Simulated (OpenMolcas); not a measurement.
**Rn IV: effect of the basis set**

```
Program             : OpenMolcas 26.06
Method              : CASSCF
Active space        : 5 electrons in 4 orbitals (6s 6p)
State averaging     : 2S+1 = 4 odd, 1 root; 2S+1 = 2 odd, 8 roots; 2S+1 = 4 even, 3 roots; 2S+1 = 2 even, 9 roots
Spin-orbit coupling : RASSI with atomic mean-field integrals over the reference wave functions, term energies averaged over their components
```

A. ANO-RCC-VDZP [7s6p4d2f1g], DKH2, point nucleus; cost of the order of 8 core-seconds
B. ANO-R2 [8s7p5d3f1g], X2C, finite nucleus; cost roughly 15 core-seconds
C. ANO-RCC-VTZP [8s7p5d3f2g], X2C, point nucleus; cost of the order of 16 core-seconds
D. ANO-RCC-VTZP [8s7p5d3f2g], DKH2, point nucleus; cost of the order of 16 core-seconds
E. ANO-RCC-VQZP [9s8p6d4f3g], DKH2, point nucleus; cost roughly 26 core-seconds
F. ANO-R3 [9s8p6d3f3g2h], X2C, finite nucleus; cost roughly 40 core-seconds

Energies in cm⁻¹ above 6s² 6p³ ²D°_3/2.

| Level | A | B | C | D | E | F |
| --- | --- | --- | --- | --- | --- | --- |
| 6s² 6p³ ²D°_3/2 [53 %] | 0.0 | 0.0 | 0.0 | 0.0 | 0.0 | 0.0 |
| 6s² 6p³ ²D°_5/2 | 8589 | 8714 | 8727 | 8729 | 8769 | 8739 |
| 6s² 6p³ ²P°_1/2 | 17362 | 17898 | 17915 | 17899 | 17946 | 17918 |
| 6s² 6p³ ²P°_3/2 [59 %] | 47087 | 43329 | 43365 | 43347 | 43908 | 43655 |
| 6s 6p⁴ ⁴P_5/2 | 102721 | 104268 | 104631 | 103905 | 103680 | 104195 |
| 6s 6p⁴ ⁴P_3/2 | 123625 | 123138 | 123503 | 122778 | 122759 | 123164 |
| 6s 6p⁴ ⁴P_1/2 [70 %] | 123830 | 124311 | 124676 | 123952 | 123841 | 124283 |
| 6s 6p⁴ ²D_3/2 [68 %] | 150099 | 149907 | 150330 | 149627 | 149575 | 149958 |
| 6s 6p⁴ ²D_5/2 | 159162 | 157794 | 158220 | 157510 | 157641 | 157946 |
| 6s 6p⁴ ²P_3/2 | 183396 | 182487 | 182984 | 182319 | 182359 | 182650 |
| 6s 6p⁴ ²P_1/2 [64 %] | 214155 | 209709 | 210213 | 209535 | 210054 | 210129 |

A puts 6s² 6p³ ⁴S°_3/2 [47 %] lowest. B puts 6s² 6p³ ⁴S°_3/2 [52 %] lowest. C puts 6s² 6p³ ⁴S°_3/2 [52 %] lowest. D puts 6s² 6p³ ⁴S°_3/2 [52 %] lowest. E puts 6s² 6p³ ⁴S°_3/2 [51 %] lowest. F puts 6s² 6p³ ⁴S°_3/2 [52 %] lowest.

Among A to F the level of the table that moves most is 6s 6p⁴ ²P_1/2 [64 %], by 4600 cm-1 (lowest in D, highest in A).

Terms of s pⁿ other than that of highest spin mix with s² pⁿ⁻² d, which this space lacks; all of them can be thousands of cm-1 off, and some have no real level of that name. Spin-orbit splittings of 6p shells tend to come out small when the coupling is added on scalar orbitals. The basis is small and was not contracted for so high a charge (holds for A). Levels of configurations outside the active space are missing. The table leaves out levels that lie high or whose names do not pair safely across all columns.

A share in square brackets marks a mixed level and gives the weight of the term that names it, the lowest over the columns. ° marks odd parity.
